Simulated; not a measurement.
Reading a saddle point

A first-order saddle point of CH$_{4}$ClIn, singlet, PBE0-D4/def2-TZVP, with one imaginary mode of 934i cm⁻¹:

In1  (-0.910, -0.443, -0.495)
Cl2  (0.447, -2.842, -0.476)
H3  (-1.067, -2.158, -0.965)
C4  (0.230, 1.162, 0.371)
H5  (0.427, 0.930, 1.420)
H6  (1.183, 1.244, -0.156)
H7  (-0.309, 2.107, 0.301)
(Å)

Computed with an electronic-structure code (basis: def2-TZVPP and def2-QZVPP); correlated methods freeze the cores. Filled d shells of the heavier atoms are correlated. Core potentials replace the inner electrons of the atoms past krypton. The def2 sets are not built for correlating such inner shells, so the correlated values are less sure here. Extrapolation: Hartree–Fock as exp(−7.88 √X), correlation as X^−2.97.

Problem. Which contacts change along the imaginary mode, and what lies on either side? (Judge from chemistry; the calculation decides.)

Solution. By the calculation: The step is CH₄ClIn ([CH3][InH][Cl]) → CH₃In ([CH3][In]) + HCl, with the molecules in contact on both sides. Shortening one way: Cl2–H3; lengthening the same way: In1–Cl2, In1–H3.
| pair | one side (Å) | saddle (Å) | other side (Å) |
| --- | --- | --- | --- |
| Cl2–H3 | 3.38 | 1.73 | 1.31 |
| In1–Cl2 | 2.36 | 2.76 | 3.91 |
| In1–H3 | 1.71 | 1.79 | 2.60 |

Problem. Which side is lower, and how far does the saddle lie above each? (Judge from chemistry; the value comes from the calculation.)

Solution. Computed: The side with In1–Cl2, In1–H3 short is lower by 112.4 kJ/mol; the saddle lies 184.2 kJ/mol above it and 71.8 kJ/mol above the other (CCSD(T) at an estimated basis limit (MP2 extrapolated from triple and quadruple zeta, plus CCSD(T) − MP2 in triple zeta); electronic energies).

The T1 diagnostic stays at or below 0.017. The restricted Hartree–Fock reference is unstable towards an unrestricted one at one or more of these structures.

Labels in which every atom is bracketed show which atoms are joined, not bond orders.

For scale, one of the runs: CCSD(T)/def2-TZVPP, 179 basis functions, launched by `dft run in.yaml --threads 2 --pin off --events-out ev --progress --plain --max-ram 4352MiB`. The run took 26 s on 2 CPU threads of an Intel Xeon 6975P-C (shared host), with 1.9 GiB of host memory at its peak.
